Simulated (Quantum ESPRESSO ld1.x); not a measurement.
Results of a calculation; reference values are marked as such.
U71+, 21 electrons, occupied as [Ar] 3d3. Code: ld1.x of Quantum ESPRESSO 7.5. Model: scalar-relativistic Kohn-Sham, LDA (Slater exchange, Perdew-Zunger correlation), spin-polarised, spherical densities, point nucleus; open shells are filled with parallel spins first.

Normalised radial functions P(r) = r R(r), r in bohr:

```
   r/bohr * 3p down (the largest magnitude, 2.92, reaches the edge; | marks zero)
 0.001035                             *
 0.001436                             *
 0.001978                             |*
 0.002724                             |*
 0.003751                             | *
 0.005207                             |  *
  0.00717                             |   *
 0.009875                             |      *
   0.0136                             |         *
  0.01888                             |            *
    0.026                             |               *
   0.0358                             |               *
   0.0493                             |         *
  0.06844                          *  |
  0.09425          *                  |
   0.1298  *                          |
   0.1787       *                     |
   0.2481                   *         |
   0.3417                           * |
   0.4706                             *
```

3p down: eigenvalue -9389.4 eV, 1 radial node at r = 0.0637 bohr, <r> = 0.143 bohr, 90 % of the charge inside 0.213 bohr.

Run time: the run behind this took 0.64 s of wall time on one thread (processor not recorded).
